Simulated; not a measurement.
The gradient vanishes at this geometry of CrH2.

```xyz
3

Cr    -0.0152     0.0247    -0.6250
H      1.3203     0.0326     0.2823
H     -1.3050    -0.0572     0.3426
```
Charge 0, spin multiplicity 3.

### Question
A frequency calculation with r2SCAN/def2-TZVP, unrestricted follows. What does it show?

### Answer
Minimum. Modes (cm⁻¹): 639, 1768, 1783. At this level the state lies 29.5 kcal/mol above the minimum found at multiplicity 5. At multiplicity 3, <S²> is 3.01 against 2.00 for a pure state, so the energy is that of a mixture of spin states.
